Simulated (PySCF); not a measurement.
PySCF input for C₂H₄GeN₂, SMILES N#C/N=[CH]\[GeH3], CAM-B3LYP/def2-TZVP. Geometry: PBE0-D3(BJ)/def2-SVP. The structure was generated by enumeration; whether it is a known compound was not checked.

```python
import numpy as np
from pyscf import gto, scf, dft, lo
from pyscf.data import radii
from pyscf.prop.polarizability import rks as pol

mol = gto.M(
    atom='''
    N     2.67320596   -0.89088415   -0.80834855
    C     2.05307074   -0.02676387   -0.33500595
    N     1.46964501    1.03395784    0.21908050
    C     0.21298413    1.10622306    0.44850347
    Ge   -1.18368726   -0.24639061    0.07874550
    H    -0.11408634    2.05149793    0.91279774
    H    -1.81348281   -0.61916061    1.42949025
    H    -2.23753802    0.43280770   -0.80888732
    H    -0.55318632   -1.45891646   -0.60936550
    ''',
    basis='def2-TZVP',
    charge=0,
    spin=0,
    max_memory=1600,
    verbose=4,
)
mf = dft.RKS(mol, xc='cam-b3lyp').density_fit(auxbasis='def2-universal-jkfit')
mf.grids.level = 3
mf.conv_tol = 1e-10
mf.max_cycle = 100
mf.kernel()
mf.analyze()

# [left out here: the lines that compute and print the populations, bond orders and multipoles]
```

Log of the run:

```
[...]
MO #118 energy= 2.25110773019575   occ= 0
MO #119 energy= 2.26782107762613   occ= 0
MO #120 energy= 2.30044918130689   occ= 0
MO #121 energy= 2.33255027899223   occ= 0
MO #122 energy= 2.37744225254976   occ= 0
MO #123 energy= 2.38507916718439   occ= 0
MO #124 energy= 2.42179453240086   occ= 0
MO #125 energy= 2.44938051291946   occ= 0
MO #126 energy= 2.55050465196375   occ= 0
MO #127 energy= 2.56491760292986   occ= 0
MO #128 energy= 2.57756715963991   occ= 0
MO #129 energy= 2.62932860192123   occ= 0
MO #130 energy= 2.65190930090689   occ= 0
MO #131 energy= 2.68467268860897   occ= 0
MO #132 energy= 2.69075867322934   occ= 0
MO #133 energy= 2.70763546978675   occ= 0
MO #134 energy= 2.70849702209627   occ= 0
MO #135 energy= 2.79481362005388   occ= 0
MO #136 energy= 2.79960116010644   occ= 0
MO #137 energy= 2.85744564427783   occ= 0
MO #138 energy= 2.88299698958453   occ= 0
MO #139 energy= 2.88963944313501   occ= 0
MO #140 energy= 2.91996613102361   occ= 0
MO #141 energy= 2.95307828860572   occ= 0
MO #142 energy= 2.9628064319244    occ= 0
MO #143 energy= 3.00018706078735   occ= 0
MO #144 energy= 3.02242961004027   occ= 0
MO #145 energy= 3.03978062182052   occ= 0
MO #146 energy= 3.07507406358445   occ= 0
MO #147 energy= 3.11946495023683   occ= 0
MO #148 energy= 3.13488819009704   occ= 0
MO #149 energy= 3.16349910078427   occ= 0
MO #150 energy= 3.18318212940437   occ= 0
MO #151 energy= 3.25681236746385   occ= 0
MO #152 energy= 3.31291356502011   occ= 0
MO #153 energy= 3.33574378528092   occ= 0
MO #154 energy= 3.39653997407012   occ= 0
MO #155 energy= 3.44814722593857   occ= 0
MO #156 energy= 3.46415631685202   occ= 0
MO #157 energy= 3.50026420845557   occ= 0
MO #158 energy= 3.5803206275121    occ= 0
MO #159 energy= 3.68534138263452   occ= 0
MO #160 energy= 3.7624004469105    occ= 0
MO #161 energy= 3.83809272235236   occ= 0
MO #162 energy= 4.04615637098076   occ= 0
MO #163 energy= 4.04652714589717   occ= 0
MO #164 energy= 4.12702375792344   occ= 0
MO #165 energy= 4.187873165565     occ= 0
MO #166 energy= 4.24344153141369   occ= 0
MO #167 energy= 4.37640490792821   occ= 0
MO #168 energy= 4.38210439251865   occ= 0
MO #169 energy= 4.43269351531533   occ= 0
MO #170 energy= 4.59007350984217   occ= 0
MO #171 energy= 4.59315099185092   occ= 0
MO #172 energy= 4.62638191574726   occ= 0
MO #173 energy= 4.71491446691726   occ= 0
MO #174 energy= 4.74375642970285   occ= 0
MO #175 energy= 4.78789748284479   occ= 0
MO #176 energy= 4.84614422828664   occ= 0
MO #177 energy= 4.92128482844429   occ= 0
MO #178 energy= 4.9415692713218    occ= 0
MO #179 energy= 4.95097459405583   occ= 0
MO #180 energy= 4.98625066449011   occ= 0
MO #181 energy= 5.15344920342458   occ= 0
MO #182 energy= 5.31005334849133   occ= 0
MO #183 energy= 5.31532014309355   occ= 0
MO #184 energy= 5.39099384080404   occ= 0
MO #185 energy= 5.50307461591738   occ= 0
MO #186 energy= 5.52908472598767   occ= 0
MO #187 energy= 5.78337995770286   occ= 0
MO #188 energy= 5.90905149543266   occ= 0
MO #189 energy= 5.92713406655553   occ= 0
MO #190 energy= 6.07027213682327   occ= 0
MO #191 energy= 6.14634030298967   occ= 0
MO #192 energy= 6.5988213239117    occ= 0
MO #193 energy= 22.426290526606    occ= 0
MO #194 energy= 23.1868803780321   occ= 0
MO #195 energy= 32.167763018149    occ= 0
MO #196 energy= 32.6533234894441   occ= 0
 ** Mulliken pop on meta-lowdin orthogonal AOs  **
 ** Mulliken pop  **
pop of  0 N 1s            1.99991
pop of  0 N 2s            1.57008
pop of  0 N 3s            0.01665
pop of  0 N 4s            0.00055
pop of  0 N 5s            0.00012
pop of  0 N 2px           1.22554
pop of  0 N 2py           1.30796
pop of  0 N 2pz           1.11381
pop of  0 N 3px           0.00170
pop of  0 N 3py           0.00189
pop of  0 N 3pz           0.00122
pop of  0 N 4px           0.00067
pop of  0 N 4py           0.00103
pop of  0 N 4pz           0.00040
pop of  0 N 3dxy          0.00530
pop of  0 N 3dyz          0.00393
pop of  0 N 3dz^2         0.00186
pop of  0 N 3dxz          0.00220
pop of  0 N 3dx2-y2       0.00316
pop of  0 N 4dxy          0.00019
pop of  0 N 4dyz          0.00013
pop of  0 N 4dz^2         0.00005
pop of  0 N 4dxz          0.00007
pop of  0 N 4dx2-y2       0.00006
pop of  0 N 4f-3          0.00013
pop of  0 N 4f-2          0.00042
pop of  0 N 4f-1          0.00006
pop of  0 N 4f+0          0.00020
pop of  0 N 4f+1          0.00003
pop of  0 N 4f+2          0.00010
pop of  0 N 4f+3          0.00038
pop of  1 C 1s            1.99989
pop of  1 C 2s            0.87231
pop of  1 C 3s            0.01207
pop of  1 C 4s            0.00131
pop of  1 C 5s            0.00028
pop of  1 C 2px           0.95872
pop of  1 C 2py           0.95629
pop of  1 C 2pz           0.97819
pop of  1 C 3px           0.00611
pop of  1 C 3py           0.01180
pop of  1 C 3pz           0.00401
pop of  1 C 4px           0.00051
pop of  1 C 4py           0.00098
pop of  1 C 4pz           0.00035
pop of  1 C 3dxy          0.00226
pop of  1 C 3dyz          0.00152
pop of  1 C 3dz^2         0.00134
pop of  1 C 3dxz          0.00159
pop of  1 C 3dx2-y2       0.00294
pop of  1 C 4dxy          0.00012
pop of  1 C 4dyz          0.00023
pop of  1 C 4dz^2         0.00009
pop of  1 C 4dxz          0.00008
pop of  1 C 4dx2-y2       0.00043
pop of  1 C 4f-3          0.00081
pop of  1 C 4f-2          0.00202
pop of  1 C 4f-1          0.00062
pop of  1 C 4f+0          0.00099
pop of  1 C 4f+1          0.00030
pop of  1 C 4f+2          0.00066
pop of  1 C 4f+3          0.00178
pop of  2 N 1s            1.99991
pop of  2 N 2s            1.31592
pop of  2 N 3s            0.00952
pop of  2 N 4s            0.00047
pop of  2 N 5s            0.00007
pop of  2 N 2px           1.29612
pop of  2 N 2py           1.37060
pop of  2 N 2pz           1.17221
pop of  2 N 3px           0.00623
pop of  2 N 3py           0.00632
pop of  2 N 3pz           0.00261
pop of  2 N 4px           0.00031
pop of  2 N 4py           0.00069
pop of  2 N 4pz           0.00023
pop of  2 N 3dxy          0.00187
pop of  2 N 3dyz          0.00281
pop of  2 N 3dz^2         0.00222
pop of  2 N 3dxz          0.00188
pop of  2 N 3dx2-y2       0.00364
pop of  2 N 4dxy          0.00010
pop of  2 N 4dyz          0.00018
pop of  2 N 4dz^2         0.00019
pop of  2 N 4dxz          0.00007
pop of  2 N 4dx2-y2       0.00017
pop of  2 N 4f-3          0.00025
pop of  2 N 4f-2          0.00026
pop of  2 N 4f-1          0.00010
pop of  2 N 4f+0          0.00019
pop of  2 N 4f+1          0.00028
pop of  2 N 4f+2          0.00032
pop of  2 N 4f+3          0.00078
pop of  3 C 1s            1.99989
pop of  3 C 2s            1.08085
pop of  3 C 3s            0.00447
pop of  3 C 4s            0.00128
pop of  3 C 5s            0.00019
pop of  3 C 2px           1.00000
pop of  3 C 2py           1.11375
pop of  3 C 2pz           0.85655
pop of  3 C 3px           0.00840
pop of  3 C 3py           0.00332
pop of  3 C 3pz           0.00224
pop of  3 C 4px           0.00248
pop of  3 C 4py           0.00048
pop of  3 C 4pz           0.00036
pop of  3 C 3dxy          0.00308
pop of  3 C 3dyz          0.00119
pop of  3 C 3dz^2         0.00141
pop of  3 C 3dxz          0.00232
pop of  3 C 3dx2-y2       0.00181
pop of  3 C 4dxy          0.00044
pop of  3 C 4dyz          0.00013
pop of  3 C 4dz^2         0.00015
pop of  3 C 4dxz          0.00010
pop of  3 C 4dx2-y2       0.00047
pop of  3 C 4f-3          0.00034
pop of  3 C 4f-2          0.00025
pop of  3 C 4f-1          0.00018
pop of  3 C 4f+0          0.00038
pop of  3 C 4f+1          0.00039
pop of  3 C 4f+2          0.00028
pop of  3 C 4f+3          0.00060
pop of  4 Ge 1s           1.99998
pop of  4 Ge 2s           1.99968
pop of  4 Ge 3s           1.99896
pop of  4 Ge 4s           1.14171
pop of  4 Ge 5s           0.00335
pop of  4 Ge 6s           0.00109
pop of  4 Ge 2px          1.99995
pop of  4 Ge 2py          1.99995
pop of  4 Ge 2pz          1.99995
pop of  4 Ge 3px          1.99980
pop of  4 Ge 3py          1.99980
pop of  4 Ge 3pz          1.99982
pop of  4 Ge 4px          0.79560
pop of  4 Ge 4py          0.80117
pop of  4 Ge 4pz          0.86823
pop of  4 Ge 5px          0.00811
pop of  4 Ge 5py          0.00881
pop of  4 Ge 5pz          0.00885
pop of  4 Ge 6px          0.00017
pop of  4 Ge 6py          0.00015
pop of  4 Ge 6pz          0.00015
pop of  4 Ge 3dxy         1.99896
pop of  4 Ge 3dyz         1.99908
pop of  4 Ge 3dz^2        1.99918
pop of  4 Ge 3dxz         1.99895
pop of  4 Ge 3dx2-y2      1.99927
pop of  4 Ge 4dxy         0.00419
pop of  4 Ge 4dyz         0.00265
pop of  4 Ge 4dz^2        0.00264
pop of  4 Ge 4dxz         0.00334
pop of  4 Ge 4dx2-y2      0.00077
pop of  4 Ge 5dxy         0.00113
pop of  4 Ge 5dyz         0.00077
pop of  4 Ge 5dz^2        0.00094
pop of  4 Ge 5dxz         0.00085
pop of  4 Ge 5dx2-y2      0.00042
pop of  4 Ge 6dxy         0.00029
pop of  4 Ge 6dyz         0.00026
pop of  4 Ge 6dz^2        0.00013
pop of  4 Ge 6dxz         0.00024
pop of  4 Ge 6dx2-y2      0.00066
pop of  4 Ge 4f-3         0.00023
pop of  4 Ge 4f-2         0.00077
pop of  4 Ge 4f-1         0.00007
pop of  4 Ge 4f+0         0.00025
pop of  4 Ge 4f+1         0.00039
pop of  4 Ge 4f+2         0.00008
pop of  4 Ge 4f+3         0.00024
pop of  5 H 1s            0.85573
pop of  5 H 2s            0.00552
pop of  5 H 3s            0.00301
pop of  5 H 2px           0.00015
pop of  5 H 2py           0.00086
pop of  5 H 2pz           0.00023
pop of  6 H 1s            1.03787
pop of  6 H 2s            0.00315
pop of  6 H 3s            0.00034
pop of  6 H 2px           0.00047
pop of  6 H 2py           0.00020
pop of  6 H 2pz           0.00196
pop of  7 H 1s            1.03865
pop of  7 H 2s            0.00314
pop of  7 H 3s            0.00034
pop of  7 H 2px           0.00124
pop of  7 H 2py           0.00050
pop of  7 H 2pz           0.00089
pop of  8 H 1s            1.02185
pop of  8 H 2s            0.00400
pop of  8 H 3s            0.00033
pop of  8 H 2px           0.00053
pop of  8 H 2py           0.00171
pop of  8 H 2pz           0.00057
 [note: PySCF takes these on meta-Lowdin orbitals]
 ** Mulliken atomic charges  **
charge of    0N =     -0.25983
charge of    1C =      0.17940
charge of    2N =     -0.19652
charge of    3C =     -0.08779
charge of    4Ge =      0.34798
charge of    5H =      0.13451
charge of    6H =     -0.04399
charge of    7H =     -0.04476
charge of    8H =     -0.02900
Dipole moment(X, Y, Z, Debye): -4.30075,  1.66754,  1.39988
Mulliken charges [-0.0275 -0.0474 -0.14   -0.1096  0.0612  0.16    0.022   0.0215  0.0598] spin [0. 0. 0. 0. 0. 0. 0. 0. 0.]
lowdin charges [ 0.0396 -0.3126  0.1473 -0.3113  0.4251  0.1375 -0.0462 -0.0465 -0.0331] spin [0. 0. 0. 0. 0. 0. 0. 0. 0.]
meta_lowdin charges [-0.2598  0.1794 -0.1965 -0.0878  0.348   0.1345 -0.044  -0.0448 -0.029 ] spin [0. 0. 0. 0. 0. 0. 0. 0. 0.]
IAO charges [-0.2873  0.226  -0.2282 -0.1409  0.4715  0.1636 -0.0734 -0.0741 -0.0572] spin [0. 0. 0. 0. 0. 0. 0. 0. 0.]
bond order N1-C2: Mayer 3.000, Wiberg (Lowdin) 3.266
bond order N1-N3: Mayer 0.033, Wiberg (Lowdin) 0.219
bond order C2-N3: Mayer 1.186, Wiberg (Lowdin) 1.616
bond order N1-C4: Mayer 0.090, Wiberg (Lowdin) 0.102
bond order C2-C4: Mayer 0.018, Wiberg (Lowdin) 0.350
bond order N3-C4: Mayer 1.830, Wiberg (Lowdin) 2.190
bond order N3-Ge5: Mayer 0.021, Wiberg (Lowdin) 0.163
bond order C4-Ge5: Mayer 0.889, Wiberg (Lowdin) 1.090
bond order C4-H6: Mayer 0.934, Wiberg (Lowdin) 0.873
bond order Ge5-H7: Mayer 0.955, Wiberg (Lowdin) 0.950
bond order Ge5-H8: Mayer 0.956, Wiberg (Lowdin) 0.951
bond order Ge5-H9: Mayer 0.960, Wiberg (Lowdin) 0.952
dipole / D [-4.3008  1.6675  1.3999] traceless quadrupole (Buckingham) / D A [[-9.3292  4.4287  4.3672]
 [ 4.4287  4.4052 -1.4856]
 [ 4.3672 -1.4856  4.924 ]]
ESP charges [-5.539e-01  6.648e-01 -5.078e-01  2.088e-01  1.304e-01  1.021e-01
 -2.140e-02 -2.310e-02  2.000e-04]
Isotropic polarizability 65.8384113217
Polarizability anisotropy 28.9332780339
```

The calculation finished and met its thresholds.
